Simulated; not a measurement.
Reactions of `F[SiH]([SiH3])[CH2][AlH2]`.

Isolated molecules relaxed with PBE0-D4/def2-TZVP; ΔE leaves out vibrations. CCSD(T)/CBS is the MP2 limit (def2-TZVPP, def2-QZVPP) plus CCSD(T) − MP2 in def2-TZVPP, frozen cores. This one scheme is used for every species. DFT in def2-TZVPP. Elements past krypton have def2 core potentials. For In outer-core shells are correlated without core-valence functions, which leaves a few kJ/mol of doubt a bond. Each species was taken in one conformer, which may not be the lowest.

```tsv
reaction	B2PLYP (kcal/mol)	CCSD/CBS(def2) (kcal/mol)	HF/CBS(def2) (kcal/mol)	PBE-D4 (kcal/mol)	CCSD(T)/CBS(def2) (kcal/mol)
`F[SiH]([SiH3])[CH2][AlH2]` + `N=C=O` → `O=C=[N][AlH2]` + `C[SiH](F)[SiH3]`	-34.0	-32.7	-42.3	-26.4	-31.0
`F[SiH]([SiH3])[CH2][AlH2]` + `COBF` → `COB(F)[CH2][AlH2]` + `F[SiH2][SiH3]`	0.2	0.6	-3.8	3.1	1.5
`F[SiH]([SiH3])[CH2][AlH2]` + acetic acid → `CC(=O)O[SiH3]` + `F[SiH2][CH2][AlH2]`	-21.6	-20.9	-29.7	-11.1	-19.7
`F[SiH]([SiH3])[CH2][AlH2]` + H₂ → `C[SiH](F)[SiH3]` + `[AlH3]`	-2.0	-0.8	-11.0	3.6	1.2
`F[SiH]([SiH3])[CH2][AlH2]` + `O[SiH2][SiH3]` → `[SiH3]O[SiH2][SiH3]` + `F[SiH2][CH2][AlH2]`	-27.6	-27.2	-37.6	-16.6	-25.5
`F[SiH]([SiH3])[CH2][AlH2]` + disilane → `[AlH2][SiH3]` + `F[SiH]([SiH3])C[SiH3]`	3.1	2.9	-1.2	5.7	3.7
`F[SiH]([SiH3])[CH2][AlH2]` + `C=O` → `O=C[SiH](F)[SiH3]` + `[CH3][AlH2]`	8.1	10.1	5.3	10.7	10.8
`F[SiH]([SiH3])[CH2][AlH2]` + H₂ → `F[SiH2][SiH3]` + `[CH3][AlH2]`	-1.1	0.5	-9.6	4.9	2.6
`F[SiH]([SiH3])[CH2][AlH2]` + `C[SiH2]N(C)[SiH3]` → `C[SiH2][N](C)[AlH2]` + `F[SiH]([SiH3])C[SiH3]`	-9.4	-8.5	-10.8	-7.1	-8.2
`F[SiH]([SiH3])[CH2][AlH2]` + `[OH][In]([F])[F]` → `[F][In]([F])[O][SiH3]` + `F[SiH2][CH2][AlH2]`	-25.6	-25.4	-36.8	-13.6	-23.6
```

Largest T1 diagnostic: 0.018, for `N=C=O`.

Wall times of runs on species here (2 to 16 atoms): PBE-D4/def2-TZVPP single point (24 runs), 0.1 to 4.2 s each on 2 to 4 threads, plus one NVIDIA H100 GPU for 2 of the runs; PBE0-D4/def2-TZVP vibrational analysis (19 runs), 0.15 s to 2.9 min each on 2 to 4 threads, plus one NVIDIA H100 GPU for one of the runs. They ran on various AMD EPYC, Arm Neoverse and Intel Xeon processors (where recorded). Some hosts and some GPUs were shared with other jobs. The program was a development build.
